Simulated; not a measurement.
Problem. U2+, configuration [Rn] 5f4. Method: Dirac Kohn-Sham, LB94 model potential, spin-unpolarised, spherical densities, finite nucleus; open shells fill j = l - 1/2 first; Fermi nuclear charge, rms radius 5.8571 fm; computed with a radial shooting solver on a logarithmic mesh with Libxc functionals. Some entries of the table are withheld. Estimate them.

orbital  occ.  eigenvalue (eV)  <r> (bohr)
1s1/2       2        -116010.1     0.01364
2s1/2       2        -21700.18     0.05646
2p1/2       2        -20964.62     0.04565
2p3/2       4        -17110.15     0.05589
3s1/2       2        -5495.753      0.1470
3p1/2       2        -5152.204      0.1380
3p3/2       4        -4265.039      0.1563
3d3/2       4        -3707.118      0.1348
3d5/2       6        -3526.847      0.1402
4s1/2       2        -1411.470      0.3203
4p1/2       2        -1255.473      0.3183
4p3/2       4        -1025.665      0.3549
4d3/2       4        -772.8857      0.3515
4d5/2       6        -730.5071      0.3624
4f5/2       6              (1)      0.3512
4f7/2       8              (2)      0.3566
5s1/2       2        -325.0976      0.6658
5p1/2       2        -264.2107      0.6923
5p3/2       4        -208.8812      0.7735
5d3/2       4              (3)      0.8679
5d5/2       6              (4)      0.8967
6s1/2       2         -64.1404       1.479
6p1/2       2         -46.6727       1.661
6p3/2       4         -37.8467       1.910
5f5/2       4         -20.0362       1.487
5f7/2       0         -19.2234       1.535

Solution. 
(1) 4f5/2 eigenvalue (eV): -398.7143
(2) 4f7/2 eigenvalue (eV): -387.5937
(3) 5d3/2 eigenvalue (eV): -119.2104
(4) 5d5/2 eigenvalue (eV): -111.0822

The run behind this took 0.4 s of wall time on one thread (processor not recorded).
